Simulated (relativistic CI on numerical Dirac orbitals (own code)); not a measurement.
Fl⁵⁵⁺: sensitivity of the levels to the model

Base calculation: Dirac-Coulomb-Breit CI, separate exchange-only KLI orbitals for each configuration, model QED, unscaled Slater integrals.

CI space (outside the closed core [Ar] 3d10): 4s²4p⁶4d¹⁰4f¹³, 4s²4p⁶4d⁹4f¹⁴, 4s²4p⁶4d¹⁰4f¹²5s, 4s²4p⁶4d¹⁰4f¹¹5s², 4s²4p⁵4d¹⁰4f¹⁴, 4s²4p⁶4d¹⁰4f¹²5p, 4s²4p⁶4d¹⁰4f¹¹5s5p, 4s²4p⁶4d⁹4f¹³5s, 4s²4p⁶4d⁹4f¹²5s², 4s²4p⁶4d¹⁰4f¹²5d, 4s²4p⁶4d¹⁰4f¹¹5s5d, 4s²4p⁶4d⁸4f¹⁴5s, 4s4p⁶4d¹⁰4f¹⁴, 4s²4p⁶4d⁹4f¹³5p, 4s²4p⁶4d¹⁰4f¹²5f, 4s²4p⁶4d⁸4f¹⁴5p. Levels of other configurations are missing.

The lowest level and the first level of each name with at least 55 % of one term (blank where a level has no safe partner in the second run):

```tsv
Level	Base (eV)	Shift (eV)
4s²4p⁶4d¹⁰4f¹³ ²F°7/2	0.000	0.000
4s²4p⁶4d¹⁰4f¹³ ²F°5/2	42.118	-0.018
4s²4p⁶4d¹⁰4f¹²5s ⁴H13/2	444.352	+0.201
4s²4p⁶4d¹⁰4f¹²5s ²H11/2	446.741	+0.298
4s²4p⁶4d¹⁰4f¹²5s ⁴F9/2	446.939	+0.367
4s²4p⁶4d¹⁰4f¹²5s ⁴H11/2	486.423	+0.176
4s²4p⁶4d¹⁰4f¹²5s ⁴H9/2	486.475	+0.331
4s²4p⁶4d¹⁰4f¹²5s ⁴F7/2	488.825	+0.428
4s²4p⁶4d¹⁰4f¹²5s ⁴F5/2	490.427	+0.453
4s²4p⁶4d¹⁰4f¹²5s ²I13/2	499.070	+0.217
4s²4p⁶4d¹⁰4f¹²5s ²I11/2	499.295	+0.382
4s²4p⁶4d¹⁰4f¹²5s ⁴P3/2	502.522	+0.750
4s²4p⁶4d¹⁰4f¹²5s ²P1/2	504.151	+0.735
4s²4p⁶4d¹⁰4f¹²5s ⁴H7/2	529.378	+0.385
```

At this charge energies of transitions that change n are usually good to better than 1 %, and those within a shell (Δn = 0) to a few per cent.

Q: One thing was changed in a second run, which moved the levels as shown. Which?
A. Breit term removed
B. QED terms removed
C. configuration mixing switched off
D. P86 correlation estimate

A: C. Configuration mixing switched off. Without mixing, levels that were pushed by configurations of the same parity and J return to their single-configuration places.

LS names give the leading component of a level, which can be under half, so a name can repeat, a term be missing and a line seem to break the LS rules.

Time and hardware: of two timed runs behind this, the shorter took 1.8 s of wall time and the longer 1.9 s, on one thread (processor not recorded).
